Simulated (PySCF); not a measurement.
Substituent effects on chemical shifts

Parent skeleton `[CH2:1]=[CH:2][S-:3]`; one hydrogen on atom 2 is replaced by X. Hydrogens on one atom are averaged.

[PySCF 2.14.0 with density-fitted response routines: shielding tensors at PBE0/pcSseg-1 (GIAO); structure optimised with PBE0-D3(BJ)/def2-SVP; single conformer; no relativistic terms; isolated molecule]

δ = σ(ref) − σ, references computed at the same level: ¹³C (σref 184.41), ¹H (σref 31.27) vs TMS; CS2 for ³³S (σref 495.66).

Parent (X = H): C1 95.5, C2 173.4, S3 31.2, H(C1) 4.01 ppm. Effects are Δδ = δ(X) − δ(H), positive for deshielding.

**Question.** Order these by the shift of C1, most shielded first.
A. X = CH2OH
B. X = F
C. X = Cl
D. X = N=CH2

**Answer.** B (-22.0 ppm), A (-7.2 ppm), C (-1.9 ppm), D (+14.4 ppm).

**Question.** Order these by the shift of S3, most shielded first.
A. X = F
B. X = CH2OH
C. X = Br
D. X = Cl
E. X = N=CH2

**Answer.** E (-155.8 ppm), B (-105.5 ppm), A (-87.1 ppm), D (+49.0 ppm), C (+105.2 ppm).

**Question.** Order these by the shift of C2, most shielded first.
A. X = CH2OH
B. X = N=CH2
C. X = Br
D. X = F

**Answer.** A (+9.2 ppm), B (+11.3 ppm), C (+20.0 ppm), D (+24.7 ppm).

Spin–orbit coupling is absent, so the carbon bonded to Br is computed too deshielded.

Run times: 6 timed runs behind this (PBE0/pcSseg-1 NMR shielding; inputs of 6 to 10 atoms) needed 2.9 to 14 s of wall time each (median 6.5 s), on one thread of Arm Neoverse V1 (where recorded). Some hosts were shared with other jobs.
